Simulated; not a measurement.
Es2+, configuration [Rn] 5f10 7s1 (not the ground configuration). All-electron calculation, scalar-relativistic Kohn-Sham, PBE, spin-polarised, spherical densities, point nucleus; open shells are filled with parallel spins first (spin-orbit coupling, left out, can overturn this in heavy ions). Program: a radial shooting solver on a logarithmic mesh with Libxc functionals.

Normalised radial functions P(r) = r R(r), r in bohr:

r	6p down	7s up
0.0005933	0.0013	0.0242
0.0008106	0.0021	0.0292
0.001107	0.0035	0.0348
0.001513	0.0057	0.0409
0.002067	0.0092	0.0469
0.002823	0.0149	0.0522
0.003888	0.0241	0.0552
0.005312	0.0379	0.0538
0.007257	0.0582	0.0455
0.009914	0.0865	0.0274
0.01354	0.1215	-0.0017
0.01865	0.1579	-0.0395
0.02548	0.1772	-0.0722
0.03481	0.1529	-0.0795
0.04756	0.0582	-0.0398
0.06497	-0.0988	0.0427
0.08876	-0.2304	0.1103
0.1222	-0.1816	0.0714
0.167	0.0920	-0.0751
0.2281	0.3307	-0.1551
0.3117	0.1604	-0.0047
0.4258	-0.3220	0.2057
0.5817	-0.4629	0.1206
0.8011	0.0855	-0.2219
1.094	0.7494	-0.3266
1.495	0.9313	0.0031
2.043	0.6434	0.4698
2.791	0.2733	0.6751
3.812	0.0676	0.5146
5.25	0.0077	0.2184
7.172	0.0004	0.0477
9.798	0.0000	0.0043

6p down: eigenvalue -42.556 eV, 4 radial nodes at r = 0.0539, 0.153, 0.348, 0.772 bohr, <r> = 1.59 bohr, 90 % of the charge inside 2.29 bohr. 7s up: eigenvalue -17.847 eV, 6 radial nodes at r = 0.0133, 0.0559, 0.144, 0.314, 0.655, 1.49 bohr, <r> = 3.12 bohr, 90 % of the charge inside 4.45 bohr.

The calculation behind this took 0.41 s on one thread (processor not recorded).
